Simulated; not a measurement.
A made-up structure of CH4BNS, closed shell:

```xyz
8
angstrom
B -1.2243 0.3169 0.3203
N 0.1783 0.1790 0.3852
C 0.9617 -0.4123 -0.5656
S 2.5692 -0.5713 -0.4909
H -1.7887 -0.1125 -0.6387
H -1.7832 0.8551 1.2242
H 0.7067 0.5259 1.1769
H 3.8378 -0.1546 -0.2329
```

It is relaxed with PBE-D4/def2-SVP and then PBE0-D4/def2-TZVP. Atoms count as bonded within 1.22 times the sum of their covalent radii (H–H: 0.88 Å). The end point is not checked to be a true minimum.

Problem. Does its bonding change? (Judge from chemistry; the calculation decides.)

Solution. Computed: No: no bond forms or breaks.

Where it ends: The first stage lowers the energy by 1.85 eV in 10 steps. It ends as CH₄BNS ([BH2][NH][C][SH]):
```
8
angstrom
B -1.0729 0.2981 0.3471
N 0.3395 0.1412 0.2431
C 0.9287 -0.5061 -0.7787
S 2.5926 -0.6157 -0.7748
H -1.7608 -0.1615 -0.5048
H -1.4902 0.8913 1.2960
H 0.9263 0.5408 0.9804
H 2.9943 0.0381 0.3702
```

Labels in which every atom is bracketed show which atoms are joined, not bond orders.

For scale, one of the runs: PBE0-D4/def2-TZVP relaxation, 154 basis functions, launched by `dft run in.yaml --threads 2 --pin off --events-out ev --progress --plain --max-ram 4352MiB`. Hardware: 2 CPU threads of an Arm Neoverse V1, shared host. Wall time about 17 s.
